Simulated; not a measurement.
Values are calculated unless marked as measured or tabulated.
Numerical settings for neutral lawrencium, [Rn] 5f14 7s2 7p1. Level of theory: Dirac Kohn-Sham, BLYP, spin-unpolarised, spherical densities, finite nucleus; open shells fill j = l - 1/2 first; Fermi nuclear charge, rms radius 5.95 fm (estimated from 0.836 A^(1/3) + 0.57 fm) (a radial shooting solver on a logarithmic mesh with Libxc functionals). The defaults (mesh step 0.008 in ln r, mesh end at 40 bohr or more with all orbitals vanishing there, Anderson mixing 0.5 over 9 steps, residual threshold near 1e-9 with the energy settled to 1e-9 hartree or 1e-11 of itself, here a cap of 100 iterations) give E = -37728.007 hartree and 7p1/2 at -2.245 eV in 16 iterations. Run on one thread of a shared host, so times are rough (Arm Neoverse V1): 0.24 s of CPU time, 0.24 s wall, 16 iterations on 2440 mesh points. Changes against that run (0 stands for a change within the tolerance of the run):

mesh step in ln r 0.05: iterations 16; converged yes; E (mhartree) +0.776; e(7p1/2) (meV) +0.00274; CPU (s) 0.06
mesh step in ln r 0.003: iterations 16; converged yes; E (mhartree) 0; e(7p1/2) (meV) 0; CPU (s) 0.61
mesh step in ln r 0.02: iterations 16; converged yes; E (mhartree) +0.00384; e(7p1/2) (meV) 0; CPU (s) 0.11
mesh end (bohr) 8: iterations 16; converged yes; E (mhartree) +18.6; e(7p1/2) (meV) +795; CPU (s) 0.22
mesh end (bohr) 5: iterations 15; converged level above zero; E (mhartree) +330; e(7p1/2) (meV) +6.95e+03; CPU (s) 0.18
residual threshold 1e-16: iterations 100; converged no; E (mhartree) 0; e(7p1/2) (meV) 0; CPU (s) 0.66
residual threshold 1e-05: iterations 12; converged yes; E (mhartree) 0; e(7p1/2) (meV) +0.0505; CPU (s) 0.21
mixing 2.5: iterations 21; converged yes; E (mhartree) 0; e(7p1/2) (meV) 0; CPU (s) 0.3
linear mixing, mixing 0.8: iterations 100; converged no; E (mhartree) +1.04e+05; e(7p1/2) (meV) -9.34e+03; CPU (s) 3.1
linear mixing, mixing 0.05: iterations 100; converged no; E (mhartree) +0.034; e(7p1/2) (meV) -10.2; CPU (s) 1.2
mixing history 20: iterations 19; converged yes; E (mhartree) 0; e(7p1/2) (meV) 0; CPU (s) 0.27
iteration cap 8: iterations 8; converged no; E (mhartree) 0; e(7p1/2) (meV) -2.97; CPU (s) 0.14

Settled on a wrong energy, with an occupied level pushed above zero by the early mesh end: mesh end (bohr) 5 (+0.33 hartree). Apart from these: settings that end as converged yet miss the energy by more than 1 mhartree: mesh end (bohr) 8 (+0.0186 hartree). A mesh that ends early acts as a hard wall.
